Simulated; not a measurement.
Minus the highest occupied eigenvalue as an estimate of the ionisation energy, Cd20+ to Cd39+. The LB94 potential has the -1/r tail that LDA and GGA lack but no energy functional. All-electron calculation, Dirac Kohn-Sham, LB94 model potential, spin-unpolarised, spherical densities, finite nucleus; open shells fill j = l - 1/2 first; Fermi nuclear charge, rms radius 4.6087 fm. Program: a radial shooting solver on a logarithmic mesh with Libxc functionals.

[
 {"species": "Cd20+", "configuration": "[Ar] 3d10", "HOMO": "3d5/2", "-e(HOMO) (eV)": "955.18", "<r> (bohr)": "0.327", "IE, NIST (eV)": "963", "kind": "theory"},
 {"species": "Cd21+", "configuration": "[Ar] 3d9", "HOMO": "3d5/2", "-e(HOMO) (eV)": "1022.1", "<r> (bohr)": "0.322", "IE, NIST (eV)": "1026", "kind": "theory"},
 {"species": "Cd22+", "configuration": "[Ar] 3d8", "HOMO": "3d5/2", "-e(HOMO) (eV)": "1090.6", "<r> (bohr)": "0.317", "IE, NIST (eV)": "1095", "kind": "theory"},
 {"species": "Cd23+", "configuration": "[Ar] 3d7", "HOMO": "3d5/2", "-e(HOMO) (eV)": "1160.8", "<r> (bohr)": "0.312", "IE, NIST (eV)": "1167", "kind": "theory"},
 {"species": "Cd24+", "configuration": "[Ar] 3d6", "HOMO": "3d5/2", "-e(HOMO) (eV)": "1232.5", "<r> (bohr)": "0.307", "IE, NIST (eV)": "1237", "kind": "theory"},
 {"species": "Cd25+", "configuration": "[Ar] 3d5", "HOMO": "3d5/2", "-e(HOMO) (eV)": "1305.8", "<r> (bohr)": "0.303", "IE, NIST (eV)": "1320", "kind": "theory"},
 {"species": "Cd26+", "configuration": "[Ar] 3d4", "HOMO": "3d3/2", "-e(HOMO) (eV)": "1389.8", "<r> (bohr)": "0.296", "IE, NIST (eV)": "1401", "kind": "theory"},
 {"species": "Cd27+", "configuration": "[Ar] 3d3", "HOMO": "3d3/2", "-e(HOMO) (eV)": "1466.8", "<r> (bohr)": "0.292", "IE, NIST (eV)": "1477", "kind": "theory"},
 {"species": "Cd28+", "configuration": "[Ar] 3d2", "HOMO": "3d3/2", "-e(HOMO) (eV)": "1545.2", "<r> (bohr)": "0.288", "IE, NIST (eV)": "1558", "kind": "theory"},
 {"species": "Cd29+", "configuration": "[Ar] 3d1", "HOMO": "3d3/2", "-e(HOMO) (eV)": "1625.2", "<r> (bohr)": "0.284", "IE, NIST (eV)": "1635", "kind": "theory"},
 {"species": "Cd30+", "configuration": "[Ar]", "HOMO": "3p3/2", "-e(HOMO) (eV)": "1849.0", "<r> (bohr)": "0.320", "IE, NIST (eV)": "1852", "kind": "semi-emp."},
 {"species": "Cd31+", "configuration": "[Ne] 3s2 3p5", "HOMO": "3p3/2", "-e(HOMO) (eV)": "1921.7", "<r> (bohr)": "0.317", "IE, NIST (eV)": "1918", "kind": "semi-emp."},
 {"species": "Cd32+", "configuration": "[Ne] 3s2 3p4", "HOMO": "3p3/2", "-e(HOMO) (eV)": "1995.3", "<r> (bohr)": "0.315", "IE, NIST (eV)": "1998", "kind": "semi-emp."},
 {"species": "Cd33+", "configuration": "[Ne] 3s2 3p3", "HOMO": "3p3/2", "-e(HOMO) (eV)": "2069.7", "<r> (bohr)": "0.312", "IE, NIST (eV)": "2091", "kind": "semi-emp."},
 {"species": "Cd34+", "configuration": "[Ne] 3s2 3p2", "HOMO": "3p1/2", "-e(HOMO) (eV)": "2194.2", "<r> (bohr)": "0.302", "IE, NIST (eV)": "2195", "kind": "semi-emp."},
 {"species": "Cd35+", "configuration": "[Ne] 3s2 3p1", "HOMO": "3p1/2", "-e(HOMO) (eV)": "2272.1", "<r> (bohr)": "0.299", "IE, NIST (eV)": "2250", "kind": "semi-emp."},
 {"species": "Cd36+", "configuration": "[Ne] 3s2", "HOMO": "3s1/2", "-e(HOMO) (eV)": "2431.9", "<r> (bohr)": "0.312", "IE, NIST (eV)": "2427", "kind": "semi-emp."},
 {"species": "Cd37+", "configuration": "[Ne] 3s1", "HOMO": "3s1/2", "-e(HOMO) (eV)": "2507.3", "<r> (bohr)": "0.309", "IE, NIST (eV)": "2498.6", "kind": "semi-emp."},
 {"species": "Cd38+", "configuration": "[Ne]", "HOMO": "2p3/2", "-e(HOMO) (eV)": "5803.8", "<r> (bohr)": "0.114", "IE, NIST (eV)": "5839", "kind": "semi-emp."},
 {"species": "Cd39+", "configuration": "[He] 2s2 2p5", "HOMO": "2p3/2", "-e(HOMO) (eV)": "6009.6", "<r> (bohr)": "0.113", "IE, NIST (eV)": "6039", "kind": "semi-emp."}
]

Reference values: NIST Atomic Spectra Database (exp. = measured, semi-emp. = semi-empirical, theory = theoretical value adopted there). Spin polarisation and multiplet splitting are left out.

Beside tabulated values, note that spin-unpolarised runs miss the spin-polarisation part of the exchange energy of open shells.

Time and hardware: 20 timed runs behind this took 0.04 to 0.09 s of wall time each (median 0.07 s), on one thread (processor not recorded).
